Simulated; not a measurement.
One start relaxed at several levels (unnamed code in def2-TZVP; correlated levels with the program's default frozen cores; the program runs unrestricted): LiCl, multiplicity 3.

```xyz
2

Li    -0.5628    -0.5266    -0.5803
Cl     0.5628     0.5266     0.5803
```
Charge 0, spin multiplicity 3.

CCSD(T) started from a stationary point reached with PBE0/def2-TZVP. Bonds are judged by distance (1.2 times the sum of covalent radii, 1.32 for bridging hydrogen, 1.5 where pieces are held stiffly; atoms across a flat four-ring of two O, N, S or halogen bridges, and doubly bridged s-block atoms, are not joined).

The multiplicity alone is fixed; the levels may sit in different spatial states.

```tsv
level	first stationary point	lowering from it (kcal/mol)	final structure	point group	lowest mode (cm⁻¹)	rough cost (core-s, shared machine)
PBE	shallow minimum of a very loose contact (lowest mode 34 cm⁻¹)	0.0	separated Li + Cl (closest contact Li···Cl 3.9 Å), [Cl].[Li]	C∞v	34	20
r2SCAN	shallow minimum of a very loose contact (lowest mode 38 cm⁻¹)	0.0	separated Li + Cl (closest contact Li···Cl 4.1 Å), [Cl].[Li]	C∞v	38	50
B3LYP (VWN5)	shallow minimum of a very loose contact (lowest mode 12 cm⁻¹)	0.0	separated Li + Cl (closest contact Li···Cl 5.1 Å), [Cl].[Li]	C∞v	12	20
PBE0	shallow minimum of a very loose contact (lowest mode 21 cm⁻¹)	0.0	separated Li + Cl (closest contact Li···Cl 4.4 Å), [Cl].[Li]	C∞v	21	20
CCSD(T)	shallow minimum of a very loose contact (lowest mode 15 cm⁻¹)	0.0	separated Li + Cl (closest contact Li···Cl 5.3 Å), [Cl].[Li]	C∞v	15	200 (from a pre-relaxed start)
```

Which piece holds the spin is not read from the run. Distances between the pieces and their soft modes are only loosely converged.
PBE: At this level the state lies 108.1 kcal/mol above the end found at multiplicity 1.
PBE, B3LYP (VWN5), PBE0: At the end point <S²> = 2.00.
r2SCAN: At this level the state lies 109.5 kcal/mol above the end found at multiplicity 1.
r2SCAN: At the end point <S²> = 2.01.
B3LYP (VWN5): At this level the state lies 107.6 kcal/mol above the end found at multiplicity 1.
PBE0: At this level the state lies 107.2 kcal/mol above the end found at multiplicity 1.
CCSD(T): At this level the state lies 104.9 kcal/mol above the end found at multiplicity 1.
CCSD(T): At the end point <S²> of the reference = 2.01.
CCSD(T): Frozen core orbitals: 5, fewer than the noble-gas cores hold.
